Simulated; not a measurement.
Results of a calculation; reference values are marked as such.
All-electron atom: Sg5+ in [Rn] 5f14 6d1.

Level of theory: Dirac Kohn-Sham, LDA (Slater exchange, Perdew-Wang correlation), spin-unpolarised, spherical densities, finite nucleus; open shells fill j = l - 1/2 first; Fermi nuclear charge, rms radius 5.97 fm (estimated from 0.836 A^(1/3) + 0.57 fm) (a radial shooting solver on a logarithmic mesh with Libxc functionals).

Energy parts (eV):
| part | energy |
|---|---|
| total | -1108080.50 |
| kinetic | 1493914.97 |
| electron-nucleus | -2982761.29 |
| Hartree | 397294.59 |
| exchange-correlation | -16528.76 |

Orbitals (lengths in bohr, moments of r in powers of bohr; <r^-3> diverges for s and p1/2; r(90%) holds 90 % of the orbital's charge):
orbital	occ.	eigenvalue (eV)	r(90%)	<r^-3>	<1/r>
1s1/2	2	-165054.5	0.0206	-	162.4
2s1/2	2	-32704.98	0.0718	-	42.67
2p1/2	2	-31783.65	0.0611	-	42.96
2p3/2	4	-23821.44	0.0775	59860	26.91
3s1/2	2	-8657.074	0.175	-	15.17
3p1/2	2	-8214.577	0.167	-	15.16
3p3/2	4	-6314.088	0.197	15830	10.88
3d3/2	4	-5616.703	0.175	2859	10.78
3d5/2	6	-5269.926	0.183	1995	10.07
4s1/2	2	-2425.771	0.363	-	6.493
4p1/2	2	-2213.905	0.361	-	6.404
4p3/2	4	-1684.490	0.418	4509	4.939
4d3/2	4	-1351.480	0.417	788.3	4.773
4d5/2	6	-1261.213	0.432	531.6	4.520
4f5/2	6	-822.3380	0.419	141.7	4.297
4f7/2	8	-796.4272	0.426	129.7	4.203
5s1/2	2	-629.5628	0.713	-	2.984
5p1/2	2	-538.0697	0.735	-	2.878
5p3/2	4	-392.8616	0.854	1227	2.307
5d3/2	4	-259.1349	0.936	188.7	2.094
5d5/2	6	-238.0443	0.976	124.3	1.989
6s1/2	2	-144.2641	1.52	-	1.275
6p1/2	2	-114.2645	1.66	-	1.161
6p3/2	4	-87.9366	1.99	211.2	0.9307
5f5/2	6	-85.7342	1.30	21.41	1.550
5f7/2	8	-81.9835	1.34	19.10	1.508
6d3/2	1	-53.5692	2.56	21.63	0.7187
6d5/2	0	-51.1849	2.66	14.08	0.6853

The highest occupied level is 6d3/2 at -53.569 eV. Summed over all electrons, <r^2> = 40.96 bohr^2, which gives a Langevin (diamagnetic) susceptibility term of -32.4 x 10^-6 cm^3/mol.

Time and hardware: the calculation behind this took 0.22 s on one thread (processor not recorded).
